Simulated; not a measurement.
The structure below was handed to an optimiser as a first guess. Diiodomethane, multiplicity 1.

```xyz
5

I     -1.7654     0.9298    -0.0178
C     -0.0190    -0.2316    -0.0187
I      1.7841     0.8984    -0.0121
H      0.0177    -0.7790     0.8843
H     -0.0174    -0.8176    -0.8357
```
Charge 0, spin multiplicity 1.

Calculation: PBE0/def2-TZVP with def2 ECPs, unrestricted.

After 4 energy evaluations the energy has fallen by 0.151 eV and the intended bonds are there. The end point (C2v): minimum.

Final geometry:
```xyz
5

I     -1.7867     0.9392    -0.0151
C     -0.0019    -0.2103     0.0045
I      1.8018     0.9092    -0.0241
H     -0.0040    -0.8002     0.9138
H     -0.0091    -0.8379    -0.8791
```

No other multiplicity that converged ends lower. At the end point <S²> = 0.00. Spin–orbit coupling is left out, which matters for heavy atoms. Bonds are judged by distance (1.2 times the sum of covalent radii, 1.32 for bridging hydrogen, 1.5 where pieces are held stiffly; atoms across a flat four-ring of two O, N, S or halogen bridges, and doubly bridged s-block atoms, are not joined).
